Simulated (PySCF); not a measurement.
**Computed properties of CH₄ClNSW, SMILES [CH3][W](=[NH])(=[S])[Cl], multiplicity 1**

W(NH)(S)(Cl)(Me) (CH₄ClNSW), SMILES [CH3][W](=[NH])(=[S])[Cl], multiplicity 1. The structure is a stationary point at PBE0-D3(BJ)/def2-SVP. The multiplicity is an assumed one; no other spin state was optimised. The structure was generated by enumeration; whether it is a known compound was not checked. The def2 effective core potentials stand for the cores of W; spin–orbit coupling is left out. The values are those of a single conformer. All values are computed for the isolated molecule unless a solvent is named; none is compared with measurement here.

**Structure.** All 21 harmonic modes at PBE0-D3(BJ)/def2-SVP (PySCF) are real, so it is a minimum. With heavy atoms numbered as in [W:1](=[NH:2])(=[S:4])([Cl:5])[CH3:6], the shortest bond between them is W1–N2 at 1.733 Å and the longest W1–Cl5 at 2.290 Å.

**Vibrations.** The strongest infrared lines (harmonic, unscaled, degenerate partners summed) lie at 531 cm⁻¹ (221 km/mol, H 47 %, S 28 %, N 15 %, W 8 %), 3651 cm⁻¹ (216 km/mol, H 92 %), 1034 cm⁻¹ (92 km/mol, N 84 %, W 8 %). The softest mode is at 116 cm⁻¹ and the zero-point energy is 33.2 kcal/mol.

**Electronic structure.** r2SCAN/def2-TZVP (PySCF) places the frontier levels at -6.66 and -3.41 eV, a gap of 3.25 eV, and gives a dipole moment of 2.17 D and a mean polarisability of 92.9 bohr³. PBE/def2-TZVP (PySCF) at the same geometry gives -6.39 and -3.46 eV, so its gap is 0.32 eV narrower. An orbital gap is neither the optical nor the fundamental gap.

**Excitations.** TDDFT-CAM-B3LYP/def2-SVPD (PySCF) has S1 at 3.33 eV (372 nm, f = 0.004, weak); the most intense of the 10 singlets computed lies at 5.41 eV (f = 0.02). T1 (TDA) is at 2.98 eV. TDDFT-PBE/def2-SVPD (PySCF) puts S1 at 3.08 eV. With CAM-B3LYP no vertical singlet excitation falls in the visible range (under 3.1 eV); with PBE S1 lies just inside its edge.
